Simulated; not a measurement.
Reactions of BH$_{9}$Si$_{2}$Sn (`[BH2][SnH2][SiH2][SiH3]`).

Computed with an electronic-structure code on PBE0-D4/def2-TZVP structures; ΔE is electronic, products minus reactants. CCSD(T)/CBS adds triple-zeta CCSD(T) − MP2 to the extrapolated MP2 energy (def2 sets, frozen cores). This one scheme is used for every species. Functionals use def2-TZVPP. Elements past krypton have def2 core potentials. For Ga, Ge, Se, Sn outer-core shells are correlated without core-valence functions, which leaves a few kJ/mol of doubt a bond. Scalar relativity is left out up to krypton. Each species was taken in one conformer, which may not be the lowest.

```csv
reaction,PBE0-D4 (kJ/mol),CCSD(T)/CBS(def2) (kJ/mol)
`[BH2][SnH2][SiH2][SiH3]` + `O[CH2][GaH2]` → `[BH2][SnH2][OH]` + `[SiH3][SiH2][CH2][GaH2]`,-91,-107
`[BH2][SnH2][SiH2][SiH3]` + `F[CH2][GeH3]` → `[SiH3][SiH2][GeH3]` + `[BH2][SnH2][CH2]F`,24,23
`[BH2][SnH2][SiH2][SiH3]` + `B[Se]CF` → `B[Se][SiH2][SiH3]` + `[BH2][SnH2][CH2]F`,-15,-23
`[BH2][SnH2][SiH2][SiH3]` + `CC=N` → `BCC=N` + `[SiH3][SiH2][SnH3]`,-13,-8
`[BH2][SnH2][SiH2][SiH3]` + `O=[CH][SnH3]` → `O=[C]([SiH3])[SnH3]` + `[BH2][SnH2][SiH3]`,31,24
`[BH2][SnH2][SiH2][SiH3]` + `CC(O)[SiH3]` → `BOC(C)[SiH3]` + `[SiH3][SiH2][SnH3]`,-157,-156
`[BH2][SnH2][SiH2][SiH3]` + `O[SiH](F)F` → `O[Si](F)(F)[SiH3]` + `[BH2][SnH2][SiH3]`,20,23
`[BH2][SnH2][SiH2][SiH3]` + `F[CH2][AlH2]` → `[BH2][SnH2][CH2]F` + `[AlH2][SiH2][SiH3]`,37,39
`[BH2][SnH2][SiH2][SiH3]` + `CBNC` → `BN(C)BC` + `[SiH3][SiH2][SnH3]`,-107,-107
`[BH2][SnH2][SiH2][SiH3]` + `COB[SiH3]` → `COB[SiH2][SiH3]` + `[BH2][SnH2][SiH3]`,1,3
```

Largest T1 diagnostic: 0.016, for `O=[C]([SiH3])[SnH3]`.

Wall times of runs on species here (6 to 14 atoms): PBE0-D4/def2-TZVPP single point (25 runs), 1.1 to 4.9 s each on 2 to 4 threads; PBE0-D4/def2-TZVP vibrational analysis (19 runs), 29 s to 3.2 min each on 2 to 4 threads, plus one NVIDIA H100 GPU for one of the runs. They ran on various AMD EPYC, Arm Neoverse and Intel Xeon processors (where recorded). Some hosts and some GPUs were shared, so the times are rough. The program was a development build.
